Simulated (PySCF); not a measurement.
## NMR parameters of BMe2(NMe2)

BMe2(NMe2), C4H12BN, point group C2.

Geometry:
| atom | x (Å) | y (Å) | z (Å) |
| --- | --- | --- | --- |
| B1 | 0.366 | 0.623 | -0.007 |
| C2 | 1.596 | 0.795 | -1.001 |
| H3 | 1.277 | 0.712 | -2.055 |
| H4 | 2.365 | 0.019 | -0.850 |
| H5 | 2.088 | 1.771 | -0.888 |
| C6 | -0.059 | 1.809 | 0.965 |
| H7 | -1.110 | 2.111 | 0.816 |
| H8 | 0.562 | 2.705 | 0.823 |
| H9 | 0.029 | 1.516 | 2.026 |
| N10 | -0.357 | -0.591 | 0.012 |
| C11 | -0.053 | -1.721 | -0.830 |
| C12 | -1.477 | -0.847 | 0.883 |
| H13 | 0.193 | -2.616 | -0.228 |
| H14 | 0.800 | -1.508 | -1.484 |
| H15 | -0.915 | -1.988 | -1.469 |
| H16 | -1.703 | 0.028 | 1.503 |
| H17 | -2.385 | -1.100 | 0.304 |
| H18 | -1.274 | -1.700 | 1.557 |

GIAO calculations in PySCF 2.14.0 with density-fitted response routines on the PBE0-D3(BJ)/def2-SVP structure: isolated species, non-relativistic, equivalent atoms averaged; basis pcSseg-1.

Q: Give the isotropic shieldings (ppm) with B3LYP, PBE0.

A: 
```
                  atoms                       environment  B3LYP   PBE0
                    N10         nitrogen bonded to 2 C, B  140.0  146.8
                C11/C12           carbon bonded to N, 3 H  138.7  144.3
                  C2/C6           carbon bonded to B, 3 H  172.8  177.9
                     B1            boron bonded to 2 C, N   51.7   55.6
H13/H14/H15/H16/H17/H18  hydrogen on a carbon bonded to N  28.71  28.61
      H3/H4/H5/H7/H8/H9  hydrogen on a carbon bonded to B  30.96  30.84
     HOMO–LUMO gap (eV)                                 –   7.38   7.82
```

Q: And the chemical shifts, against references computed in the same way?

A: 
| atoms | nucleus, reference | B3LYP | PBE0 |
| --- | --- | --- | --- |
| N10 | ¹⁵N, NH3 | 123.5 | 118.9 |
| C11/C12 | ¹³C, TMS | 40.5 | 40.1 |
| C2/C6 | ¹³C, TMS | 6.4 | 6.5 |
| B1 | ¹¹B, BF3·OEt2 | 46.1 | 45.1 |
| H13/H14/H15/H16/H17/H18 | ¹H, TMS | 2.67 | 2.66 |
| H3/H4/H5/H7/H8/H9 | ¹H, TMS | 0.42 | 0.43 |

Q: Which part of the shielding of N10 depends on the functional?

A: Diamagnetic: B3LYP 325, PBE0 325 ppm; paramagnetic: B3LYP -185, PBE0 -178 ppm. The diamagnetic part, set mainly by inner electrons, hardly moves; the paramagnetic part goes with low-lying magnetically allowed excitations and carries the spread.

Q: What couplings does B3LYP/pcJ-1 (spin–dipole term only in couplings to heteroatoms) give?

A: ¹J(C11,H13) = 139.5, ¹J(C2,H3) = 123.1, ¹J(B1,C2) = 59.3, ¹J(B1,N10) = -30.2, ¹J(N10,C11) = -11.0, ²J(H3,H4) = -15.9, ²J(H13,H14) = -13.5, ²J(C2,C6) = 8.8, ²J(B1,H3) = -5.0, ²J(B1,C11) = 2.5, ²J(C11,C12) = 2.2, ²J(C2,N10) = -2.1, ³J(C11,H16) = 5.1, ³J(C2,C11) = 3.2 Hz (averaged over equivalent pairs; isotopes ¹³C, ¹H, ¹¹B, ¹⁵N).

Experimental scales use liquid or dissolved standards, which lie at an offset from isolated NH3 (liquid NH3: subtract about 20 ppm).

Wall time of the runs with 18 atoms in the input: B3LYP/pcSseg-1 NMR shielding, 16 s; PBE0/pcSseg-1 NMR shielding, 24 s; B3LYP/pcJ-1 indirect spin-spin coupling, 69 s. They ran on one thread of Arm Neoverse V1. Each time covers all that its run computed. The hosts were shared, so the times are rough.
